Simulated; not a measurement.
Species: Es. Configuration: [Rn] 5f11 7s1 7d1 (not the ground configuration). Calculated with a radial shooting solver on a logarithmic mesh with Libxc functionals: scalar-relativistic Kohn-Sham, r2SCAN, spin-polarised, spherical densities, finite nucleus; open shells are filled with parallel spins first (spin-orbit coupling, left out, can overturn this in heavy ions); meta-GGA in the generalised Kohn-Sham scheme; Fermi nuclear charge, rms radius 5.85 fm (estimated from 0.836 A^(1/3) + 0.57 fm).

Normalised radial functions P(r) = r R(r), r in bohr:

r	5f up
0.001485	0.0000
0.002129	0.0000
0.003027	0.0000
0.004339	0.0000
0.006219	0.0000
0.008913	0.0001
0.01267	0.0005
0.01817	0.0018
0.02604	0.0059
0.03702	0.0182
0.05307	0.0524
0.07606	0.1325
0.1082	0.2764
0.155	0.4579
0.2222	0.5224
0.3185	0.2557
0.4528	-0.3260
0.6491	-0.8797
0.9303	-0.9982
1.323	-0.7525
1.896	-0.4223
2.718	-0.1853
3.864	-0.0641
5.539	-0.0157
7.939	-0.0021
11.38	-0.0001
16.18	0.0000
23.19	0.0000
33.24	0.0000

5f up: eigenvalue -9.783 eV, 1 radial node at r = 0.377 bohr, <r> = 1.14 bohr, 90 % of the charge inside 1.84 bohr.

Empty levels of this run are not shown, since the potential may be unsettled where no density lies.

The run behind this took 1.1 s of wall time on one thread (processor not recorded).
